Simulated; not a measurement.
Si(H)(F)(Br)(OMe) (CH4BrFOSi), SMILES CO[SiH](Br)F.

Coordinates come from a PBE0-D3(BJ)/def2-SVP optimisation. This is a generated structure with no PubChem entry under its InChIKey; it may be hypothetical. Other conformers were not sampled.

Two levels are set side by side: PBE/def2-SVPD and PBE0/def2-SVPD. Energy differences of separate SCF runs at the same geometry; the states with an electron removed or added have multiplicity 2 and 2. Differences are taken from unrounded values.

| quantity | PBE |
|---|---|
| vertical ionisation energy (eV) | 10.38 |
| vertical singlet–triplet gap (eV) | 6.66 |

Problem. These are the PBE values. What does PBE0 give? (The exact figures need the calculation; the answer reports its results.)

Solution. 
| quantity | PBE0 | PBE minus PBE0 |
|---|---|---|
| vertical ionisation energy (eV) | 10.91 | -0.53 |
| vertical singlet–triplet gap (eV) | 7.17 | -0.50 |
